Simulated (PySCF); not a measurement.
PySCF input:

```python
from pyscf import gto, scf, dft

mol = gto.M(
    atom='''
    C    -0.06547347   -0.27621392   -0.88274398
    C    -1.20312415   -0.46372147    0.01665988
    Cl   -2.18182911    1.11398697    0.12894635
    C     1.17386005    0.34026456   -0.41121223
    Cl    2.22427000   -0.93494098    0.44326151
    H    -0.14182300   -0.59831085   -1.91212415
    H    -0.90483894   -0.66858765    1.04176552
    H    -1.91268687   -1.20723568   -0.32949217
    H     1.79853440    0.72565892   -1.20956492
    H     1.00774485    1.10271835    0.34566010
    ''',
    basis='def2-tzvpd',
    charge=0,
    spin=1,
    verbose=4,
)

mf = dft.UKS(mol, xc='tpssh').density_fit(auxbasis='def2-universal-jkfit')
mf.grids.level = 3
mf.conv_tol = 1e-9
mf.max_cycle = 100
mf.max_memory = 1500
mf.kernel()
if not mf.converged:
    mf = mf.newton()
    mf.kernel(mf.make_rdm1())
for _ in range(2):
    mo, _, stable, _ = mf.stability(return_status=True)
    if stable:
        break
    mf.kernel(mf.make_rdm1(mo, mf.mo_occ))
mf.analyze()
```

Problem. What final total energy does it print?

Solution. -1037.79115 Eh (TPSSh/def2-TZVPD).
